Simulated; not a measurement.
Species: C₄H₁₁NSi (charge 0, singlet). SMILES: C(C=C)N([SiH3])C
Coordinates optimised at B3LYP-D3(BJ)/def2-TZVP:
```
N
C 1 1.4543
H 2 1.0906 1 110.11
H 2 1.0929 3 107.86 1 121.02
H 2 1.0993 3 108.02 4 116.09
C 1 1.4590 2 114.24 3 175.90
H 6 1.0943 1 108.30 2 171.26
H 6 1.0998 7 106.80 1 119.78
C 6 1.5021 7 108.78 8 117.94
C 9 1.3257 6 124.64 7 -118.10
H 10 1.0825 9 121.86 6 179.51
H 10 1.0846 11 116.84 9 179.65
H 9 1.0865 10 120.14 11 -1.30
Si 1 1.7217 2 120.66 3 -26.52
H 14 1.4816 1 107.94 2 164.31
H 14 1.4817 15 111.10 7 145.29
H 14 1.4922 15 107.40 16 116.90
```

Property: atomisation energy (electronic, to ground-state atoms); the coupled-cluster value holds the core correlation from cc-pwCVTZ, in kJ/mol. Cores are frozen in the correlated levels unless marked. UHF or UKS for open shells. No spin-orbit coupling. No relativistic terms. CBS(X,Y): correlation extrapolated as X^-3; Hartree-Fock from the larger set.

Level to compare with: CCSD(T)/CBS(cc-pV(T+d)Z,cc-pV(Q+d)Z) plus the core term, 6435.6 kJ/mol. It is a level with limits of its own, and the differences hold the functionals' basis error too.

**Question.** Rank these functionals by how close they come to CCSD(T)/CBS(cc-pV(T+d)Z,cc-pV(Q+d)Z), closest first: wB97X-V/def2-TZVPD; revPBE/def2-TZVPD; CAM-B3LYP/def2-TZVPD.

**Answer.** wB97X-V/def2-TZVPD (range-separated hybrid with VV10, 6435.4 kJ/mol, difference -0.2), CAM-B3LYP/def2-TZVPD (range-separated hybrid, 6424.1 kJ/mol, difference -11.5), revPBE/def2-TZVPD (GGA, 6269.6 kJ/mol, difference -166.0)
